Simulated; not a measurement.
Cs3+, configuration [Kr] 4d10 5s2 5p4 (the NIST ground configuration). All-electron calculation, scalar-relativistic Kohn-Sham, PBE, spin-polarised, spherical densities, point nucleus; open shells are filled with parallel spins first (spin-orbit coupling, left out, can overturn this in heavy ions). Program: a radial shooting solver on a logarithmic mesh with Libxc functionals.

Local quantities along the radius. ELF = 1/(1 + alpha^2) is the electron localisation function; alpha = (tau - tau_W)/tau_unif compares the Pauli kinetic energy density with that of the uniform gas (summed over spins); 4 pi r^2 rho is in e/bohr; -r V(r) is the screened charge that the Kohn-Sham potential of spin up presents (atomic units); r v_xc is r times the local exchange-correlation potential of spin up (hartree bohr). tau is taken from the large components.

r (bohr)	ELF	alpha	4 pi r^2 rho	-r V(r)	r v_xc
0.001054	0.999	0.02360	2.466	54.75	-0.1067
0.001217	0.999	0.02367	3.153	54.70	-0.1125
0.001417	0.999	0.02390	4.074	54.64	-0.1201
0.001636	0.999	0.02430	5.177	54.57	-0.1288
0.001889	0.999	0.02491	6.553	54.50	-0.1391
0.002182	0.999	0.02575	8.259	54.41	-0.1510
0.00252	0.999	0.02688	10.36	54.31	-0.1646
0.00291	0.999	0.02835	12.91	54.20	-0.1801
0.003388	0.999	0.03039	16.18	54.05	-0.1985
0.003913	0.999	0.03289	19.88	53.90	-0.2180
0.004519	0.999	0.03614	24.20	53.72	-0.2394
0.005219	0.998	0.04036	29.17	53.52	-0.2627
0.006027	0.998	0.04593	34.74	53.29	-0.2879
0.00696	0.997	0.05338	40.81	53.02	-0.3147
0.008103	0.996	0.06417	47.57	52.70	-0.3443
0.009358	0.994	0.07853	54.00	52.35	-0.3731
0.01081	0.990	0.09898	60.07	51.95	-0.4020
0.01248	0.984	0.1289	65.31	51.50	-0.4301
0.01441	0.971	0.1737	69.25	51.00	-0.4565
0.01665	0.944	0.2425	71.47	50.43	-0.4800
0.01938	0.887	0.3570	71.70	49.75	-0.5008
0.02238	0.783	0.5259	70.08	49.03	-0.5162
0.02585	0.627	0.7717	67.27	48.23	-0.5279
0.02985	0.461	1.081	64.37	47.34	-0.5367
0.03448	0.350	1.362	62.76	46.35	-0.5457
0.04014	0.321	1.453	63.95	45.21	-0.5670
0.04635	0.377	1.284	68.56	44.03	-0.6145
0.05353	0.499	1.001	76.11	42.77	-0.6867
0.06182	0.634	0.7590	84.71	41.39	-0.7644
0.0714	0.725	0.6163	91.47	39.89	-0.8312
0.08245	0.750	0.5770	93.53	38.27	-0.8778
0.09599	0.699	0.6570	89.23	36.45	-0.9001
0.1109	0.564	0.8801	80.61	34.61	-0.8972
0.128	0.399	1.226	71.75	32.67	-0.8824
0.1479	0.326	1.439	67.30	30.66	-0.8867
0.1708	0.391	1.248	69.39	28.64	-0.9616
0.1972	0.558	0.8901	75.53	26.60	-1.079
0.2296	0.710	0.6390	79.52	24.42	-1.180
0.2651	0.762	0.5588	74.90	22.36	-1.217
0.3062	0.710	0.6386	61.36	20.35	-1.180
0.3536	0.495	1.010	44.27	18.38	-1.081
0.4084	0.238	1.790	31.32	16.45	-0.9614
0.4754	0.221	1.879	26.76	14.54	-0.9456
0.5491	0.470	1.061	28.92	12.93	-1.124
0.6341	0.713	0.6347	31.40	11.35	-1.247
0.7323	0.768	0.5491	29.76	9.860	-1.292
0.8458	0.705	0.6470	23.90	8.520	-1.244
0.9768	0.533	0.9363	16.72	7.370	-1.137
1.137	0.330	1.425	10.81	6.372	-1.021
1.313	0.285	1.583	7.681	5.647	-0.9764
1.517	0.430	1.152	6.121	5.144	-1.032
1.752	0.660	0.7182	4.981	4.747	-1.070
2.023	0.775	0.5381	3.684	4.401	-1.036
2.336	0.768	0.5499	2.313	4.083	-0.9121
2.72	0.639	0.7522	1.143	3.786	-0.7213
3.141	0.392	1.246	0.4709	3.618	-0.5969
3.627	0.142	2.457	0.1533	3.537	-0.5312
4.189	0.029	5.808	0.03805	3.419	-0.4181
4.838	0.004	16.85	0.006895	3.268	-0.2675
5.587	0.000	61.68	0.0008754	3.144	-0.1436

On this mesh the ELF has minima near r = 0.040, 0.15, 0.48, 1.3 bohr, which separate the shells, and maxima near 0.082 (0.75), 0.27 (0.76), 0.73 (0.77), 2.0 (0.78).

Time and hardware: the run behind this needed 0.35 s on one thread (processor not recorded).
